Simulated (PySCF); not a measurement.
Species: Cu(PH3)(SMe), CH₆CuPS (singlet state).
Cartesian coordinates in Å at the PBE0-D3(BJ)/def2-SVP level; atoms count from 1:
```xyz
10
CH6CuPS angstrom
Cu     0.3204   -0.7360    0.1853
P      0.3287   -0.7716    2.3798
H      0.9796    0.2650    3.0997
H      0.9185   -1.8717    3.0555
H     -0.9009   -0.7483    3.0902
S      0.3374   -0.7644   -1.9662
C     -0.3551    0.8778   -2.3754
H     -1.3820    1.0049   -2.0008
H     -0.3869    0.9655   -3.4717
H      0.2649    1.7021   -1.9920
```

Theory: PBE0-D3(BJ)/def2-SVP geometry optimisation, gas phase (PySCF).

**Question.** Which atoms are bound to Cu1, and at what distances?

**Answer.** 2 atoms: S6 2.152 Å, P2 2.195 Å. The nearest atom not counted as bound is C7, at 3.10 Å.

**Question.** What is the shape at Cu1?

**Answer.** Linear: angle 178.2°.

**Question.** What are the other bond lengths?

**Answer.** P2–H3, P2–H4, P2–H5 1.420 Å; S6–C7 1.829 Å; C7–H8, C7–H9, C7–H10 1.100 Å.

**Question.** Give some angles away from the centre.

**Answer.** Cu1–S6–C7 102.1°.

**Question.** What are the rotational constants (commonest isotopes, rigid rotor)?

**Answer.** A = 12303, B = 1167, C = 1084 MHz: a near-prolate asymmetric top.

Point group: near Cs, missed by 0.20 Å at most; the miss may be what the optimiser left on a soft mode. Charge 0, singlet. Stationary, but not proved a minimum.

Run time: the PBE0-D3(BJ)/def2-SVP geometry optimisation behind this (10 atoms in its input) took 40 s of wall time on one thread of Arm Neoverse V1, with a peak memory of 0.47 GiB. The host was shared with other jobs, which can slow a run.
